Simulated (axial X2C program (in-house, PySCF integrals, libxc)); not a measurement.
## RfH⁺: from the spin-free to the two-component result

Computed with an in-house relativistic program for diatomic molecules. Spin-free means the one-electron spin-free X2C Hamiltonian; two-component (2c) means X2C with spin–orbit coupling and atomic mean-field two-electron Coulomb and Gaunt terms, so the difference of the two also holds small scalar two-electron terms. Basis: Rf dyall-cv3z [15s16p12d9f4g], H dyall-v3z [6s2p1d] (cores contracted in-house); Gaussian nuclei, density fitting, unrestricted open shells. Masses: Rf 267 u (mass number), H 1.008 u.

Spin-free state: M_S = 0, Λ = 0 (closed shell); fragments Rf+ + H.

```json
{"level": "PBE0", "Re (Å)": "1.802", "ωe (cm⁻¹)": "1883.3", "De (eV)": "2.654", "μ (D)": "-1.64"}
{"level": "HF", "Re (Å)": "1.812", "ωe (cm⁻¹)": "1926.0", "De (eV)": "1.750", "μ (D)": "-2.04"}
{"level": "MP2", "Re (Å)": "1.814", "ωe (cm⁻¹)": "1906.2", "De (eV)": "2.539", "μ (D)": "n/a"}
{"level": "CCSD", "Re (Å)": "1.826", "ωe (cm⁻¹)": "1853.7", "De (eV)": "2.724", "μ (D)": "n/a"}
{"level": "CCSD(T)", "Re (Å)": "1.827", "ωe (cm⁻¹)": "1847.4", "De (eV)": "2.734", "μ (D)": "n/a"}
{"level": "BHandHLYP", "Re (Å)": "1.797", "ωe (cm⁻¹)": "1923.7", "De (eV)": "2.635", "μ (D)": "-1.78"}
```

Correlated methods: 4 electrons correlated (number of frozen shells: Rf 6 s, 5 p, 3 d, 2 f; H none), 278 virtual spin orbitals or spinors in MP2, 88 natural virtuals in coupled cluster.

Dipoles are positive if H is the positive end and refer to the centre of mass.

Two-component determinant lowest at the distance of the search:

Ω = 0 (closed shell); fragments Rf+ + H.

| level | Re (Å) | ωe (cm⁻¹) | De (eV) | μ (D) |
| --- | --- | --- | --- | --- |
| PBE0 | 1.790 | 1900.4 | 2.389 | -1.60 |
| HF | 1.801 | 1944.0 | 1.449 | -1.93 |
| MP2 | 1.804 | 1921.9 | 2.348 | n/a |
| CCSD | 1.816 | 1868.9 | 2.515 | n/a |
| CCSD(T) | 1.817 | 1863.1 | 2.525 | n/a |
| BHandHLYP | 1.786 | 1942.0 | 2.340 | -1.73 |

Q: From the two tables, how do the constants change at the CCSD(T) level (2c against spin-free)?

A: At the CCSD(T) level Re goes down by 0.010 Å and ωe goes up by 15.7 cm⁻¹; De changes by -0.209 eV.

The state is a single determinant with fixed occupations, the lowest that a limited PBE0 search found. Closed shells are restricted here (equal orbitals for both partners); the stretched side of such a curve lies too high. De is counted from the lowest determinant-based energies of the atoms at the same level, without counterpoise correction. CCSD and (T) use frozen natural virtuals with an MP2 correction for the truncation; (T) itself is uncorrected, so its De runs slightly low. The functionals have no current-density term, which raises determinants with orbital currents, atoms included. With the outer-core shells frozen, correlated bond lengths of heavy atoms tend to come out a few hundredths of an ångström too long.

Time and hardware: 10 timed runs behind this (inputs of 2 atoms) took 2.9 to 12 s of wall time each (median 6.8 s), on one thread of Arm Neoverse V1. The hosts were shared with other jobs.
